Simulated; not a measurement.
# Li⁺ ··· CH₂O₂

The pair of Li⁺ (SMILES [Li+], atom 1) and CH₂O₂ (SMILES OC=O, atoms 2–6), both closed shells, in one local arrangement (a lower one may exist), relaxed at PBE0-D4/def2-TZVP:

Li1  (0.029, 0.268, -2.579)
O2  (0.245, -0.472, 1.321)
C3  (-0.229, 0.252, 0.362)
O4  (0.012, 0.082, -0.824)
H5  (0.825, -1.178, 0.986)
H6  (-0.882, 1.048, 0.732)
(Å)

Basis: def2-TZVPPD, with def2-QZVPPD for the basis limit; cores frozen in the correlated methods. The outer core shell of Li, Na, Mg and K is correlated. B3LYP uses VWN-RPA correlation. Extrapolation: Hartree–Fock as exp(−7.88 √X), correlation as X^−2.97. Interaction energies count from these two fragments, frozen as in the pair, with the counterpoise correction; negative means bound.

What is the interaction energy by CCSD(T) at an estimated basis limit (MP2 extrapolated from triple and quadruple zeta, plus CCSD(T) − MP2 in triple zeta)? (An estimate is asked for; the value comes from the calculation.)

By the calculation: -39.47 kcal/mol. Hartree–Fock alone gives -43.37 kcal/mol at the basis limit. It counts from the two fragments frozen as in the pair.

The same quantity by other methods in triple zeta, and each one's difference from that estimate:
```tsv
method	E_int (kcal/mol)	difference
PBE-D4	-40.20	-0.73
revPBE-D4	-39.27	0.20
BLYP-D4	-40.92	-1.45
r2SCAN-D4	-39.17	0.30
B97M-V	-39.88	-0.41
PBE0-D4	-41.19	-1.72
B3LYP-D4	-41.92	-2.45
HSE06-D4	-41.17	-1.70
wB97X-V	-40.61	-1.14
wB97M-V	-40.67	-1.21
B2PLYP	-40.53	-1.06
HF	-42.79	-3.32
MP2	-37.86	1.61
CCSD	-39.15	0.32
CCSD(T)	-38.45	1.02
```
Differences are method less estimate.

Which atoms make the shortest contact between the fragments?

Li1 and O4, 1.76 Å apart.

Energy to bend the free fragments (PBE0-D4 minima) into their shapes in the pair, CCSD(T)/def2-TZVPPD: CH₂O₂ 1.84 kcal/mol. This must be added to the interaction energy to get the binding energy from relaxed fragments.

Basis-set superposition shift (counterpoise-corrected less uncorrected): CCSD(T) 0.38; MP2 0.34; HF 0.02; PBE0-D4 0.04; wB97M-V 0.06 kcal/mol.

The T1 diagnostic stays at or below 0.018.

For scale, one of the runs: CCSD(T)/def2-TZVPPD, 173 basis functions, launched by `dft run in.yaml --threads 2 --pin off --events-out ev --progress --plain --max-ram 5222MiB`. Hardware: 2 CPU threads of an Arm Neoverse V2, shared host. Wall time 23 s; peak host memory 1.6 GiB.
